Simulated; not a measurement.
One change: `N=C(O)F` becomes `N=C(F)O[SiH3]`.

PBE0-D4/def2-TZVP geometries, multiplicity 1. Each molecule was computed in one conformer, which needn't be the lowest.

```csv
property,`N=C(O)F`
HOMO energy (PBE0/def2-TZVPP) / eV,-8.56
LUMO energy (ωB97M-V/def2-TZVPP) / eV,2.30
HOMO–LUMO gap (ωB97M-V/def2-TZVPP) / eV,13.21
size of the dipole moment (PBE/def2-TZVPP) / D,0.51
LUMO energy (PBE0/def2-TZVPP) / eV,0.84
LUMO energy (PBE/def2-TZVPP) / eV,-0.27
```

(1) Give the same properties after the change, and the shifts. (An estimate is asked.)

## Answers

(1) The program gave:
| property | `N=C(F)O[SiH3]` | shift |
| --- | --- | --- |
| HOMO energy (PBE0/def2-TZVPP) / eV | -8.65 | -0.09 |
| LUMO energy (ωB97M-V/def2-TZVPP) / eV | 1.24 | -1.06 |
| HOMO–LUMO gap (ωB97M-V/def2-TZVPP) / eV | 12.23 | -0.98 |
| size of the dipole moment (PBE/def2-TZVPP) / D | 3.39 | 2.88 |
| LUMO energy (PBE0/def2-TZVPP) / eV | -0.46 | -1.30 |
| LUMO energy (PBE/def2-TZVPP) / eV | -1.33 | -1.06 |

With PBE0 the HOMO falls by 0.09 eV and the LUMO falls by 1.30 eV, so the gap narrows by about 1.21 eV. PBE moves the HOMO by 0.08 eV and ωB97M-V by -0.09 eV. The zero-point energy changes by 38.9 kJ/mol with +9 modes. Dipoles are sizes alone; their direction can turn.

Positive LUMOs are unbound, so they and the gaps depend on the basis.

Wall-clock times of runs on species here (6 to 9 atoms): PBE0-D4/def2-TZVPP single point (2 runs), 1.2 to 7.5 s each; PBE0-D4/def2-TZVP vibrational analysis (2 runs), 36 s to 3.4 min each. They ran on 2 threads of Arm Neoverse V2 or Intel Xeon Platinum 8488C. The hosts were shared with other jobs. The program was a development build.
